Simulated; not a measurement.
A set of 12 reactions (atomization), with CCSD(T)/CBS values in kJ/mol:

| reaction | ΔE |
| --- | --- |
| `CB1C=C(F)[SiH2]1` → B• + 3 C• + F• + 6 H• + Si• | 4713.3 |
| `CC1=CN1` → 3 C• + 5 H• + N• | 3493.6 |
| `OC(O)(F)Cl` → C• + Cl• + F• + 2 H• + 2 O• | 2596.4 |
| `C#[C][InH][NH2]` → 2 C• + 4 H• + In• + N• | 2778.7 |
| `CC1=CCS(=O)(=O)C1` → 5 C• + 8 H• + 2 O• + S• | 6619.5 |
| `CC[SiH2]S` → 2 C• + 8 H• + S• + Si• | 4204.9 |
| `[SiH3][SiH2]BCl` → B• + Cl• + 6 H• + 2 Si• | 3002.5 |
| `O[Si]1([SiH3])[SiH2][SiH2]1` → 8 H• + O• + 4 Si• | 3976.9 |
| `O=C=[N][Ga]([F])[F]` → C• + 2 F• + Ga• + N• + O• | 2642.0 |
| `[Li][S]C` → C• + 3 H• + Li• + S• | 1902.4 |
| `C[SiH]1CO[SiH2]1` → 2 C• + 8 H• + O• + 2 Si• | 4677.6 |
| `O[Si](F)([AlH2])CCl` → Al• + C• + Cl• + F• + 5 H• + O• + Si• | 3819.4 |

Program: an electronic-structure code. Geometries: PBE0-D4/def2-TZVP. ΔE: electronic, gas phase. CCSD(T)/CBS adds triple-zeta CCSD(T) − MP2 to the extrapolated MP2 energy (def2 sets, frozen cores). This one scheme is used for every species, atoms too. Functionals use def2-TZVPP. B3LYP here is the variant with VWN-RPA as its local correlation; programs differ in this. Open shells (•) are unrestricted, without spin–orbit coupling. Spin–orbit coupling would lower the free atoms: a little for Al, B, C, Cl, F, O, S, Si; clearly for Ga; strongly for In. Elements past krypton have def2 core potentials. For Ga, In, Li outer-core shells are correlated without core-valence functions, so the limit isn't a true one: a few kJ/mol of doubt a bond, and 10 to 20 or more in all where bonds break to atoms. Scalar relativity is left out up to krypton. Each species was taken in one conformer, which may not be the lowest. Close contacts that the SMILES don't draw, and that count in the energies: Cl···Al 2.57 Å in `O[Si](F)([AlH2])CCl`.

Problem. Give the mean, mean absolute and largest difference (level minus CCSD(T)/CBS, kJ/mol) for: PBE-D4, PBE0-D4, B3LYP-D4, ωB97M-V, B2PLYP, r2SCAN, B3LYP, HF/def2-TZVPP, SCS-MP2/def2-TZVPP, CCSD/def2-TZVPP, CCSD(T)/def2-TZVPP, HF/def2-QZVPP, MP2/CBS(def2), CCSD/CBS(def2). (Estimate.)

Solution. Computed: 
```
             level     mean  mean absolute  largest
            PBE-D4     79.5           81.7    241.4
           PBE0-D4      5.6           28.5     77.0
          B3LYP-D4    -13.1           20.7    -46.9
           ωB97M-V      9.4           13.1     38.3
            B2PLYP    -49.1           49.1    -89.9
            r2SCAN      9.4           18.2     51.5
             B3LYP    -49.9           49.9    -94.3
     HF/def2-TZVPP  -1054.6         1054.6  -1982.0
SCS-MP2/def2-TZVPP    -58.6           62.3   -104.5
   CCSD/def2-TZVPP   -167.9          167.9   -327.5
CCSD(T)/def2-TZVPP   -104.6          104.6   -195.9
     HF/def2-QZVPP  -1048.0         1048.0  -1968.3
     MP2/CBS(def2)     71.4           72.6    191.1
    CCSD/CBS(def2)    -63.3           63.3   -131.6
```

The largest T1 diagnostic in the set is 0.018, for Al• (customary mark 0.045).

CCSD(T)/CBS is a level of theory with its own doubt, and the functionals carry their triple-zeta basis error, so these figures describe this set and don't rank the functionals.

Wall-clock times of runs on species here (6 to 16 atoms): PBE-D4/def2-TZVPP single point (12 runs), 0.95 to 12 s each on 2 to 4 threads, plus one NVIDIA H100 GPU for one of the runs; B3LYP-D4/def2-TZVPP single point (12 runs), 1.2 to 15 s each on 2 to 4 threads, plus one NVIDIA H100 GPU for one of the runs; wB97M-V/def2-TZVPP single point (12 runs), 3.7 to 26 s each on 2 to 4 threads, plus one NVIDIA H100 GPU for one of the runs; MP2/def2-QZVPP single point (11 runs), 14 to 48 s each on 2 to 4 threads, plus one NVIDIA H100 GPU for one of the runs; CCSD(T)/def2-TZVPP single point (12 runs), 5 s to 8 min each on 2 to 4 threads, plus one NVIDIA H100 GPU for one of the runs; CCSD(T)/def2-QZVPP single point, 5.2 min on 2 threads. They ran on various AMD EPYC, Arm Neoverse and Intel Xeon processors (where recorded). Some hosts and some GPUs were shared, and the program was a development build.
